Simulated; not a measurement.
The numbers below are computed, except where a source is named.
All-electron atom: Ac+ in [Rn] 7s1.75 7p0.25 (fractional occupations, a model configuration).

Code: a radial shooting solver on a logarithmic mesh with Libxc functionals. Model: scalar-relativistic Kohn-Sham, r2SCAN, spin-polarised, spherical densities, finite nucleus; open shells are filled with parallel spins first (spin-orbit coupling, left out, can overturn this in heavy ions); meta-GGA in the generalised Kohn-Sham scheme; Fermi nuclear charge, rms radius 5.6697 fm.

Energy parts (Ry):
part                        energy
total                  -51388.6376
kinetic                 59593.4624
electron-nucleus      -129310.9891
Hartree                 19218.8060
exchange-correlation     -889.9169

Orbitals (lengths in bohr, moments of r in powers of bohr):
| orbital | occ. | eigenvalue (Ry) | <r^2> | <r> | <1/r> |
|---|---|---|---|---|---|
| 1s up | 1 | -7873.275 | 0.0002873 | 0.01433 | 115.7 |
| 1s down | 1 | -7873.275 | 0.0002873 | 0.01433 | 115.7 |
| 2s up | 1 | -1456.557 | 0.004310 | 0.06020 | 27.27 |
| 2s down | 1 | -1456.556 | 0.004310 | 0.06020 | 27.27 |
| 2p up | 3 | -1223.659 | 0.003792 | 0.05562 | 23.16 |
| 2p down | 3 | -1223.659 | 0.003792 | 0.05562 | 23.16 |
| 3s up | 1 | -364.6870 | 0.02757 | 0.1552 | 10.09 |
| 3s down | 1 | -364.6868 | 0.02757 | 0.1552 | 10.09 |
| 3p up | 3 | -299.2101 | 0.02924 | 0.1587 | 8.917 |
| 3p down | 3 | -299.2100 | 0.02924 | 0.1587 | 8.917 |
| 3d up | 5 | -239.2110 | 0.02433 | 0.1443 | 8.295 |
| 3d down | 5 | -239.2109 | 0.02433 | 0.1443 | 8.295 |
| 4s up | 1 | -91.65269 | 0.1286 | 0.3376 | 4.379 |
| 4s down | 1 | -91.65235 | 0.1286 | 0.3376 | 4.379 |
| 4p up | 3 | -70.15377 | 0.1488 | 0.3621 | 3.888 |
| 4p down | 3 | -70.15341 | 0.1488 | 0.3621 | 3.888 |
| 4d up | 5 | -47.36414 | 0.1638 | 0.3772 | 3.508 |
| 4d down | 5 | -47.36374 | 0.1638 | 0.3772 | 3.508 |
| 4f up | 7 | -22.88812 | 0.1689 | 0.3789 | 3.152 |
| 4f down | 7 | -22.88771 | 0.1689 | 0.3789 | 3.152 |
| 5s up | 1 | -20.17114 | 0.5729 | 0.7161 | 1.934 |
| 5s down | 1 | -20.17045 | 0.5729 | 0.7161 | 1.934 |
| 5p up | 3 | -13.69433 | 0.7280 | 0.8054 | 1.675 |
| 5p down | 3 | -13.69365 | 0.7279 | 0.8054 | 1.675 |
| 5d up | 5 | -6.56612 | 1.051 | 0.9610 | 1.371 |
| 5d down | 5 | -6.56475 | 1.051 | 0.9608 | 1.372 |
| 6s up | 1 | -3.60660 | 2.871 | 1.603 | 0.8169 |
| 6s down | 1 | -3.60434 | 2.876 | 1.605 | 0.8163 |
| 6p up | 3 | -2.06063 | 4.300 | 1.955 | 0.6586 |
| 6p down | 3 | -2.05960 | 4.289 | 1.954 | 0.6586 |
| 7s up | 1 | -0.70822 | 18.00 | 4.021 | 0.3113 |
| 7s down | 0.75 | -0.67556 | 17.62 | 3.976 | 0.3160 |
| 6d up | 0 | -0.61257 | 11.43 | 3.140 | 0.4079 |
| 6d down | 0 | -0.59681 | 10.89 | 3.072 | 0.4162 |
| 7p up | 0.25 | -0.42455 | 27.85 | 5.001 | 0.2486 |
| 7p down | 0 | -0.38171 | 26.27 | 4.870 | 0.2548 |

The highest occupied level is 7p up at -5.776 eV. The configuration is held as typed, so some empty levels lie below it. The electron density at the nucleus is 5.308e+06 e/bohr^3 (large components only). Spin moment in Bohr magnetons: 0.5. The density falls to 0.001 e/bohr^3 at r = 5.25 bohr. Summed over all electrons, <r^2> = 91.37 bohr^2, which gives a Langevin (diamagnetic) susceptibility term of -72.4 x 10^-6 cm^3/mol.

Cost: the run behind this took 0.26 s of wall time on one thread (processor not recorded).
